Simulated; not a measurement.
Ac II, 88 electrons, occupied as [Rn] 7s2.

Method: scalar-relativistic Kohn-Sham, LDA (Slater exchange, Perdew-Wang correlation), spin-polarised, spherical densities, point nucleus; computed with a radial shooting solver on a logarithmic mesh with Libxc functionals.

Energy parts (eV):
part                       energy
total                  -699077.35
kinetic                 812072.31
electron-nucleus      -1760951.85
Hartree                 261546.86
exchange-correlation    -11744.67

Orbitals (lengths in bohr, moments of r in powers of bohr; <r^-3> diverges for s and p1/2; r(90%) holds 90 % of the orbital's charge):
orbital  occ.  eigenvalue (eV)  <r^-3>      <r>  r(90%)
1s          2        -107051.2       -  0.01432  0.0264
2s          2        -19769.60       -  0.06019  0.0939
2p          6        -16601.31   41300  0.05564  0.0910
3s          2        -4934.961       -   0.1553   0.228
3p          6        -4048.238    9888   0.1588   0.238
3d         10        -3240.376    1131   0.1443   0.223
4s          2        -1230.741       -   0.3378   0.483
4p          6        -940.8000    2553   0.3628   0.524
4d         10        -636.2104   263.9   0.3775   0.559
4f         14        -308.2736   57.71   0.3788   0.590
5s          2        -270.0761       -   0.7135    1.01
5p          6        -182.3043   575.7   0.8045    1.15
5d         10         -87.3725   46.78   0.9610    1.40
6s          2         -47.9379       -    1.592    2.26
6p          6         -27.1950   91.57    1.956    2.82
7s          2          -9.4727       -    3.904    5.57

The highest occupied level is 7s at -9.473 eV. The density falls to 0.001 e/bohr^3 at r = 5.13 bohr. For comparison, the ionisation energy in NIST's Atomic Spectra Database is 11.75 eV (semi-empirical). In exact Kohn-Sham theory the highest level is minus the ionisation energy, but local and semilocal functionals leave it too shallow, through self-interaction and a potential that decays too fast; potentials with the right tail come closer.

Beside tabulated values, note that scalar-relativistic runs lack spin-orbit coupling.

Timing: the run behind this took 0.37 s (wall time) on one thread (processor not recorded).
